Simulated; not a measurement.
Two isomers of CH6GeOSi: A = `[CH3][Ge][O][SiH3]`, B = `[SiH3][CH]1[O][GeH2]1`.

Isolated molecules relaxed with PBE0-D4/def2-TZVP; ΔE leaves out vibrations. CCSD(T)/CBS is the MP2 limit (def2-TZVPP, def2-QZVPP) plus CCSD(T) − MP2 in def2-TZVPP, frozen cores. DFT in def2-TZVPP. B3LYP here is the variant with VWN-RPA as its local correlation; programs differ in this. For Ge outer-core shells are correlated without core-valence functions, which leaves a few kJ/mol of doubt a bond. Scalar relativity is left out up to krypton. One conformer a species, not always the lowest.

Question: Which is lower in electronic energy at CCSD(T)/CBS, and by how much? (Estimate.)

Answer: the program gave: A, by 274.1 kJ/mol.

Question: Give E(B) − E(A) in kJ/mol with CCSD/def2-TZVPP, B3LYP-D4, r2SCAN-D4, CCSD(T)/def2-TZVPP, PBE0-D4, MP2/def2-TZVPP, HF/def2-TZVPP. (Estimate.)

Answer: The calculation gave: CCSD/def2-TZVPP 277.5, B3LYP-D4 290.4, r2SCAN-D4 260.9, CCSD(T)/def2-TZVPP 267.9, PBE0-D4 262.5, MP2/def2-TZVPP 266.6, HF/def2-TZVPP 319.8. None reverses the order clearly.

Largest T1 diagnostic: 0.014.

In def2-TZVPP, CCSD(T) changes the Hartree–Fock value by −52.0 kJ/mol (the triples alone add −9.6 kJ/mol) and MP2 changes it by −53.3 kJ/mol. From PBE to PBE0 (25 % exact exchange), in def2-TZVPP and without D4, E(B) − E(A) moves by +8.2 kJ/mol.

Wall times of runs on species here (10 atoms): PBE0-D4/def2-TZVPP single point (2 runs), 2.9 to 6.5 s each on 2 to 4 threads; PBE0-D4/def2-TZVP vibrational analysis, 7.9 min on 2 threads. The processor was AMD EPYC 7B13 (where recorded). Some hosts were shared with other jobs. The program was a development build.
